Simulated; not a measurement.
Someone meant to run MP2/STO-3G on C4H10BO2 (SMILES CCO[B]OCC), doublet, at a GFN2-xTB geometry.

Here is a job for the program.
Input:
```yaml
crystal:
  periodic: [false, false, false]
  atoms:
    - {symbol: C, position_ang: [3.04296540, 0.20887292, -0.76806402]}
    - {symbol: C, position_ang: [2.32488146, -0.74345155, 0.18354317]}
    - {symbol: O, position_ang: [1.10318008, -0.22089806, 0.63819686]}
    - {symbol: B, position_ang: [-0.00591694, -0.03338243, -0.12408830]}
    - {symbol: O, position_ang: [-1.04715054, 0.53700799, 0.53683855]}
    - {symbol: C, position_ang: [-2.31650449, 0.79071310, -0.00786379]}
    - {symbol: C, position_ang: [-3.09326222, -0.49263975, -0.28674651]}
    - {symbol: H, position_ang: [2.43096631, 0.37610065, -1.65201674]}
    - {symbol: H, position_ang: [3.21355285, 1.16465728, -0.27929264]}
    - {symbol: H, position_ang: [3.99829720, -0.21333328, -1.06775435]}
    - {symbol: H, position_ang: [2.93689489, -0.91344580, 1.07635483]}
    - {symbol: H, position_ang: [2.16129589, -1.70981034, -0.31493109]}
    - {symbol: H, position_ang: [-2.85075642, 1.39942565, 0.73011658]}
    - {symbol: H, position_ang: [-2.22091732, 1.37343548, -0.93543259]}
    - {symbol: H, position_ang: [-2.55830446, -1.09452267, -1.01848251]}
    - {symbol: H, position_ang: [-3.19693515, -1.07090277, 0.62779440]}
    - {symbol: H, position_ang: [-4.08122629, -0.25453973, -0.67141078]}
basis:
  gaussian:
  orbitals: STO-3G
magnetization: {spin_polarized: true, initial_magnetization: 1}
correlation: {method: mp2}
```

What the program printed (banner, timings and long lists left out):

```
Error: YAML parse error: error: line 22 column 11: `gaussian:` is empty; name the basis at `orbitals`, or remove the key
  --> <input>:22:11
   |
20 |     - {symbol: H, position_ang: [-4.08122629, -0.25453973, -0.67141078]}
21 | basis:
22 |   gaussian:
   |           ^ `gaussian:` is empty; name the basis at `orbitals`, or remove the key
23 |   orbitals: STO-3G
24 | magnetization: {spin_polarized: true, initial_magnetization: 1}
   |
```

**Question.** What went wrong, and how is it mended?

**Answer.** The block under gaussian lost its indent. The program stops before any SCF cycle: `Error: YAML parse error: error: line 22 column 11: 'gaussian:' is empty; name the basis at 'orbitals', or remove the key`. Mend: indent orbitals under gaussian.
```diff
   gaussian:
-  orbitals: STO-3G
+    orbitals: STO-3G
 magnetization: {spin_polarized: true, initial_magnetization: 1}
```
The mended run converges to -327.86232 Eh.
